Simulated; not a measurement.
Correlation energies from several functionals, in hartree. Species: Eu+ [Xe] 4f7 6s1; Gd3+ [Xe] 4f7. Calculated with a radial shooting solver on a logarithmic mesh with Libxc functionals: non-relativistic Kohn-Sham, r2SCAN, spin-polarised, spherical densities, point nucleus; meta-GGA in the generalised Kohn-Sham scheme. Every spin shell is full or empty, so the densities are truly spherical. Functionals are evaluated on that one density, not self-consistently.

| functional | Eu+ | Gd3+ |
|---|---|---|
| PW92 | -6.1349 | -6.1722 |
| VWN5 | -6.1613 | -6.1986 |
| PZ | -6.1275 | -6.1648 |
| Wigner | -3.2306 | -3.2262 |
| PBE | -3.5006 | -3.5212 |
| PBEsol | -3.9428 | -3.9631 |
| P86 | -3.9545 | -3.9737 |
| PW91 | -3.7730 | -3.7969 |
| OP (B88) | -3.1340 | -3.1519 |
| revTPSS | -3.5359 | -3.5559 |
| SCAN | -3.5370 | -3.5428 |
| r2SCAN | -3.5527 | -3.5592 |

Time and hardware: of two timed runs behind this, the shorter took 0.35 s of wall time and the longer 0.39 s, on one thread (processor not recorded).
